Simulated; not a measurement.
Harmonic frequencies (cm⁻¹) at PBE0-D4/def2-TZVP from the program: 11, 15, 33, 48, 55, 78, 106, 139, 140, 152, 157, 176, 217, 303, 306, 307, 310, 372, 382, 458, 462, 837, 859, 982, 986, 990, 994.

Each molecule was computed in one conformer, which needn't be the lowest.

**Question.** Which molecule is it?
A. `[CH3][Sn]([OH])([Cl])[Cl]`
B. `F[Si](F)(F)[Sn]([Cl])([Cl])[Si](F)(F)F`
C. `[NH2][Sn]([NH2])([F])[F]`
D. `C[O][Sn]([NH2])([F])[F]`

**Answer.** B.

Wall times of runs on species here: PBE0-D4/def2-TZVP vibrational analysis (4 runs), 98 s to 2.9 min each. They ran on 2 to 4 threads of AMD EPYC 7R13 or Arm Neoverse V1 (where recorded), plus one NVIDIA H100 GPU for 2 of the runs. Some shared hosts and GPUs; development build.
